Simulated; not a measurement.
C₆H₁₀MnO₆ (relaxed from a model of cis-Mn(H2O)2(malonaldehydate)2, whose bonding it doesn't keep), 23 atoms. Hardware: 8 threads of Arm Neoverse V1 on a shared host.

The 6-31G sets use Cartesian d functions.

**Question.** How many basis functions does each of these runs have, and roughly what does it cost? PBE0-D4/def2-TZVP, charge 0 quartet, energy, from earlier orbitals; HF/STO-3G, charge 0 quartet, energy, from earlier orbitals; r2SCAN-D4/def2-TZVP, charge 0 sextet, energy, from earlier orbitals; HF/STO-3G, charge 0 doublet, energy, from earlier orbitals; B3LYP-D4/6-31G, charge 0 sextet, energy, from earlier orbitals; r2SCAN-D4/def2-TZVP, charge 0 doublet, energy, from earlier orbitals; r2SCAN-D4/def2-TZVP, charge 1 quintet at the geometry of the charge 0 sextet, energy, from earlier orbitals; PBE0-D4/def2-SVP, charge 0 sextet, energy, from earlier orbitals; PBE-D4/def2-TZVP, charge 0 sextet, energy and forces, from earlier orbitals; PBE0-D4/def2-TZVP, charge 0 sextet, energy, from earlier orbitals; BLYP-D4/def2-TZVP, charge 0 quartet, energy, from earlier orbitals; PBE-D4/def2-TZVP, charge 1 quintet at the geometry of the charge 0 sextet, energy, from earlier orbitals.

**Answer.** Other jobs shared the machine, so times can vary by a factor of up to 3. A dash marks memory too small to be measured apart from the calling script's.

```csv
run,functions,fitting or Cholesky vectors,wall time,peak host memory (GiB)
"HF/STO-3G, charge 0 quartet, energy, from earlier orbitals",88,1283,1.9 s,–
"HF/STO-3G, charge 0 doublet, energy, from earlier orbitals",88,1288,4.9 s,–
"B3LYP-D4/6-31G, charge 0 sextet, energy, from earlier orbitals",157,1806,6 s,–
"PBE0-D4/def2-SVP, charge 0 sextet, energy, from earlier orbitals",249,2519,9 s,1.4
"PBE-D4/def2-TZVP, charge 0 sextet, energy and forces, from earlier orbitals",477,2868,15 s,1.5
"PBE-D4/def2-TZVP, charge 1 quintet at the geometry of the charge 0 sextet, energy, from earlier orbitals",477,2868,15 s,1.5
"BLYP-D4/def2-TZVP, charge 0 quartet, energy, from earlier orbitals",477,2868,16 s,1.5
"r2SCAN-D4/def2-TZVP, charge 0 sextet, energy, from earlier orbitals",477,2868,27 s,1.6
"r2SCAN-D4/def2-TZVP, charge 1 quintet at the geometry of the charge 0 sextet, energy, from earlier orbitals",477,2868,31 s,1.7
"PBE0-D4/def2-TZVP, charge 0 sextet, energy, from earlier orbitals",477,2936,45 s,4
"PBE0-D4/def2-TZVP, charge 0 quartet, energy, from earlier orbitals",477,2936,57 s,4.9
"r2SCAN-D4/def2-TZVP, charge 0 doublet, energy, from earlier orbitals",477,2868,98 s,4
```
